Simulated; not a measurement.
`C[Si](C)(N)F` + `NC1=C[SiH2]O1` → `C[Si](C)(N)N` + `FC1=C[SiH2]O1`  (redistribution)

Program: an electronic-structure code. Geometries: PBE0-D4/def2-TZVP. ΔE: electronic, gas phase. CCSD(T)/CBS adds triple-zeta CCSD(T) − MP2 to the extrapolated MP2 energy (def2 sets, frozen cores). Functionals use def2-TZVPP. B3LYP here is the variant with VWN-RPA as its local correlation; programs differ in this. HSE06 is defined as in plane-wave codes. Each species was taken in one conformer, which may not be the lowest.

```csv
level,ΔE (kJ/mol),difference from CCSD(T)/CBS
LDA (SPW92),141.5,-3.1
revPBE-D4,136.7,-7.9
BLYP-D4,141.3,-3.3
PBE0-D4,142.9,-1.7
B3LYP-D4,145.5,0.9
r2SCAN0-D4,147.0,2.4
HSE06-D4,142.6,-2.0
BHLYP-D4,150.6,6.0
CAM-B3LYP-D4,147.4,2.8
ωB97X-V,142.9,-1.7
ωB97M-V,142.3,-2.3
B2PLYP,147.2,2.6
PBE-QIDH,146.9,2.3
PBE,139.3,-5.3
revPBE,138.0,-6.6
BLYP,143.2,-1.4
r2SCAN,144.3,-0.3
PBE0,144.0,-0.6
B3LYP,147.2,2.6
r2SCANh,145.6,1.0
r2SCAN0,147.5,2.9
HSE06,143.6,-1.0
BHLYP,152.0,7.4
CAM-B3LYP,148.5,3.9
RPA@PBE/def2-TZVPP,137.6,-7.0
HF/def2-SVP,155.2,10.6
MP2/def2-SVP,149.2,4.6
CCSD/def2-SVP,145.8,1.2
CCSD(T)/def2-SVP,143.6,-1.0
HF/def2-TZVPP,153.7,9.1
MP2/def2-TZVPP,146.9,2.3
SCS-MP2/def2-TZVPP,145.4,0.8
CCSD/def2-TZVPP,143.7,-0.9
CCSD(T)/def2-TZVPP,141.3,-3.3
HF/def2-QZVPP,154.4,9.8
MP2/def2-QZVPP,149.0,4.4
SCS-MP2/def2-QZVPP,147.5,2.9
HF/CBS(def2),154.5,9.9
MP2/CBS(def2),150.2,5.6
CCSD/CBS(def2),147.0,2.4
CCSD(T)/CBS,144.6,0
```

Largest T1 diagnostic among the species: 0.014.

Leaving LDA and LC-ωPBE aside and taking each functional with its dispersion term where it has one, the values spread over 13.9 kJ/mol, from revPBE-D4 to BHLYP-D4. From PBE to PBE0 (25 % exact exchange), in def2-TZVPP and without D4, ΔE moves by +4.7 kJ/mol. In def2-TZVPP, CCSD(T) changes the Hartree–Fock value by −12.3 kJ/mol (the triples alone add −2.3 kJ/mol) and MP2 changes it by −6.8 kJ/mol.

CCSD(T)/CBS has its own doubt, a few kJ/mol and more with outer-core shells, so smaller differences from it don't rank the levels.

Wall-clock times of runs on species here (8 to 15 atoms): BLYP-D4/def2-TZVPP single point (4 runs), 1.4 to 2.4 s each; LC-wPBE/def2-TZVPP single point (3 runs), 1.9 to 3 s each; CAM-B3LYP-D4/def2-TZVPP single point (4 runs), 2.6 to 3.7 s each; B97M-V/def2-TZVPP single point (4 runs), 4.4 to 10 s each; MP2/def2-QZVPP single point (4 runs), 19 to 22 s each; PBE0-D4/def2-TZVP vibrational analysis (4 runs), 2.2 to 2.5 min each. They ran on 2 to 4 threads of various AMD EPYC, Arm Neoverse and Intel Xeon processors. The hosts were shared, and the program was a development build.
